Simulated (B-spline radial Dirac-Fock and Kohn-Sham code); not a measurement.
**Energy-loss ionisation edge M1 (3s) of Fe**

System: neutral iron in the configuration 1s2 2s2 2p6 3s2 3p6 3d6 4s2. Method: the first Born approximation with generalised oscillator strengths from a Dirac-Hartree-Slater potential (longitudinal and transverse terms; continuum final states only, so no white lines or fine structure). Computed with a radial B-spline solver. The edge is taken at 91.30 eV (tabulated value).

The run's input, task.json:

```json
{"items": [{
  "Z": 26,
  "q": 0,
  "cfg": [[1, 0, 2], [2, 0, 2], [2, 1, 6], [3, 0, 2], [3, 1, 6], [3, 2, 6], [4, 0, 2]],
  "A": 56,
  "rrms": 3.7377,
  "do": "eels",
  "beams": [[60, 5], [60, 10], [60, 50], [60, 100], [80, 100], [100, 5], [100, 50], [120, 20], [200, 5], [200, 10], [200, 50], [200, 100], [300, 5], [300, 20]],
  "edges": {"M1": 91.3}
}]}
```

Launch: `python xray2_run.py task.json out`

Generalised oscillator strength df/dE of the whole subshell in 10⁻³ per eV, against momentum transfer:

| q (1/a₀) | 10 eV above | 65 eV above | 80 eV above | 150 eV above |
| --- | --- | --- | --- | --- |
| 0.0400 | 2.72 | 2.37 | 2.22 | 1.61 |
| 0.0527 | 2.72 | 2.37 | 2.22 | 1.61 |
| 0.0695 | 2.72 | 2.37 | 2.22 | 1.61 |
| 0.0916 | 2.71 | 2.37 | 2.22 | 1.61 |
| 0.121 | 2.70 | 2.37 | 2.22 | 1.61 |
| 0.159 | 2.69 | 2.37 | 2.22 | 1.61 |
| 0.210 | 2.66 | 2.37 | 2.23 | 1.62 |
| 0.277 | 2.62 | 2.37 | 2.23 | 1.62 |
| 0.365 | 2.54 | 2.38 | 2.24 | 1.63 |
| 0.481 | 2.42 | 2.38 | 2.26 | 1.65 |
| 0.634 | 2.25 | 2.40 | 2.29 | 1.69 |
| 0.836 | 2.04 | 2.44 | 2.36 | 1.74 |
| 1.10 | 1.88 | 2.54 | 2.49 | 1.85 |
| 1.45 | 2.00 | 2.78 | 2.77 | 2.03 |
| 1.91 | 2.63 | 3.23 | 3.30 | 2.40 |
| 2.52 | 3.33 | 3.74 | 4.00 | 3.20 |
| 3.33 | 2.90 | 3.52 | 3.95 | 4.37 |
| 4.39 | 1.36 | 2.05 | 2.36 | 3.80 |
| 5.78 | 0.281 | 0.543 | 0.641 | 1.29 |
| 7.62 | 0.0158 | 0.0403 | 0.0498 | 0.121 |
| 10.0 | 0.00114 | 0.00141 | 0.00142 | 0.00150 |
| 13.2 | 0.00172 | 0.00296 | 0.00325 | 0.00453 |
| 17.5 | 0.000391 | 0.000684 | 0.000762 | 0.00115 |
| 23.0 | 1.72e-05 | 3.05e-05 | 3.43e-05 | 5.35e-05 |
| 30.3 | 1.11e-06 | 1.64e-06 | 1.78e-06 | 2.36e-06 |
| 40.0 | 1.76e-06 | 2.73e-06 | 2.99e-06 | 4.22e-06 |

As q goes to zero the values tend to the optical oscillator strength. At 150 eV above the edge the largest value on this grid is at q = 3.33 per a₀; a free electron at rest would take up the loss of 241 eV at q = 4.21 per a₀, where the Bethe ridge forms once the loss is well above the edge energy.
